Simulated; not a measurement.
Computed with an electronic-structure code on PBE0-D4/def2-TZVP structures; ΔE is electronic, products minus reactants. CCSD(T)/CBS is the MP2 limit (def2-TZVPP, def2-QZVPP) plus CCSD(T) − MP2 in def2-TZVPP, frozen cores. This one scheme is used for every species. DFT in def2-TZVPP. Each species was taken in one conformer, which may not be the lowest.

Reaction (ligand exchange at a B–C bond): `CBC=S` + `BS` → `BSBC` + `C=S`

| level | ΔE (kJ/mol) |
| --- | --- |
| revPBE | -33.0 |
| MP2/def2-SVP | -46.2 |

(1) What does CCSD(T)/CBS give? (An estimate is asked.)

Largest T1 diagnostic among the species: 0.019.

## Answers

(1) The calculation gave: -47.7 kJ/mol. The listed levels differ from it by 14.7, 1.5 kJ/mol.

From PBE to PBE0 (25 % exact exchange), in def2-TZVPP and without D4, ΔE moves by −8.6 kJ/mol. At CCSD(T), def2-SVP lies +3.3 kJ/mol from the extrapolated value and def2-TZVPP +1.0 kJ/mol.

CCSD(T)/CBS has its own doubt, a few kJ/mol and more with outer-core shells, so smaller differences from it don't rank the levels.

Wall times of runs on species here (4 to 10 atoms): CCSD(T)/def2-SVP single point (4 runs), 0.3 to 2.6 s each; PBE0-D4/def2-TZVP vibrational analysis (4 runs), 8 to 98 s each. They ran on 2 threads of various AMD EPYC, Arm Neoverse and Intel Xeon processors. The hosts were shared with other jobs. The program was a development build.
